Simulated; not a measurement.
Results of a calculation; reference values are marked as such.
Ionisation ladder of actinium, from Ac LXVII to Ac LXXXVIII. Each ion is in the ground configuration listed by NIST, and IE = E(next ion) - E(this ion). Code: a radial shooting solver on a logarithmic mesh with Libxc functionals. Model: scalar-relativistic Kohn-Sham, PBE, spin-unpolarised, spherical densities, point nucleus.

| species | configuration | E (hartree) | IE, Delta-SCF (eV) | -e(HOMO) (eV) | HOMO | <r> HOMO (bohr) | IE, NIST (eV) | kind | error (eV) |
|---|---|---|---|---|---|---|---|---|---|
| Ac LXVII | [Ar] 3d5 | -21184.9176 | 7682.4 | 7600.6 | 3d | 0.135 | 7600 | theory | +82.4 |
| Ac LXVIII | [Ar] 3d4 | -20902.5947 | 7855.4 | 7773.0 | 3d | 0.134 | 7950 | theory | -94.6 |
| Ac LXIX | [Ar] 3d3 | -20613.9123 | 8029.8 | 7946.7 | 3d | 0.133 | 8120 | theory | -90.2 |
| Ac LXX | [Ar] 3d2 | -20318.8215 | 8205.5 | 8121.7 | 3d | 0.133 | 8310 | theory | -104.5 |
| Ac LXXI | [Ar] 3d1 | -20017.2755 | 8382.4 | 8298.0 | 3d | 0.132 | 8480 | theory | -97.6 |
| Ac LXXII | [Ar] | -19709.2292 | 9216.9 | 9144.1 | 3p | 0.147 | 8970 | theory | +246.9 |
| Ac LXXIII | [Ne] 3s2 3p5 | -19370.5146 | 9375.8 | 9302.5 | 3p | 0.147 | 9120 | theory | +255.8 |
| Ac LXXIV | [Ne] 3s2 3p4 | -19025.9597 | 9535.1 | 9461.3 | 3p | 0.146 | 9290 | theory | +245.1 |
| Ac LXXV | [Ne] 3s2 3p3 | -18675.5505 | 9694.6 | 9620.4 | 3p | 0.146 | 9440 | theory | +254.6 |
| Ac LXXVI | [Ne] 3s2 3p2 | -18319.2794 | 9854.1 | 9779.6 | 3p | 0.145 | 10480 | theory | -625.9 |
| Ac LXXVII | [Ne] 3s2 3p1 | -17957.1478 | 10013.2 | 9938.6 | 3p | 0.144 | 10660 | theory | -646.8 |
| Ac LXXVIII | [Ne] 3s2 | -17589.1700 | 11080.6 | 11006.1 | 3s | 0.144 | 11030 | theory | +50.6 |
| Ac LXXIX | [Ne] 3s1 | -17181.9654 | 11238.5 | 11163.0 | 3s | 0.143 | 11200 | theory | +38.5 |
| Ac LXXX | [Ne] | -16768.9585 | 24392 | 24189 | 2p | 0.0546 | 23480 | theory | +911.7 |
| Ac LXXXI | [He] 2s2 2p5 | -15872.5815 | 24825 | 24621 | 2p | 0.0543 | 23890 | theory | +935.4 |
| Ac LXXXII | [He] 2s2 2p4 | -14960.2652 | 25261 | 25055 | 2p | 0.0540 | 24340 | theory | +920.8 |
| Ac LXXXIII | [He] 2s2 2p3 | -14031.9476 | 25697 | 25490 | 2p | 0.0538 | 24760 | theory | +937.4 |
| Ac LXXXIV | [He] 2s2 2p2 | -13087.5860 | 26134 | 25926 | 2p | 0.0535 | 28610 | theory | -2475.7 |
| Ac LXXXV | [He] 2s2 2p1 | -12127.1664 | 26570 | 26362 | 2p | 0.0532 | 29160 | theory | -2589.5 |
| Ac LXXXVI | [He] 2s2 | -11150.7193 | 29997 | 29810 | 2s | 0.0580 | 29850 | theory | +147.3 |
| Ac LXXXVII | [He] 2s1 | -10048.3375 | 30380 | 30196 | 2s | 0.0579 | 30293.1 | theory | +86.8 |
| Ac LXXXVIII | [He] | -8931.8965 | 120760 | 119940 | 1s | 0.0142 | 119946 | theory | +814.1 |

Reference values: NIST Atomic Spectra Database (exp. = measured, semi-emp. = semi-empirical, theory = theoretical value adopted there). Errors are taken from the NIST values before rounding. The ionisation energy per charge of the ion left behind rises most, in proportion, at Ac LXXXVIII ([He]), from 349.19 to 1372.3 eV. Spin polarisation and multiplet splitting are left out, so open shells lie too high by an amount that depends on their filling. Spin-orbit splitting is averaged out at the scalar-relativistic level. Nuclear size, the Breit interaction and QED, all absent here, shift the 1s and 2s values of heavy ions.

Beside tabulated values, note that spin-unpolarised runs miss the spin-polarisation part of the exchange energy of open shells, and scalar-relativistic runs lack spin-orbit coupling.

Time and hardware: 23 timed runs behind this needed 0.03 to 0.09 s of wall time each (median 0.06 s), on one thread (processor not recorded).
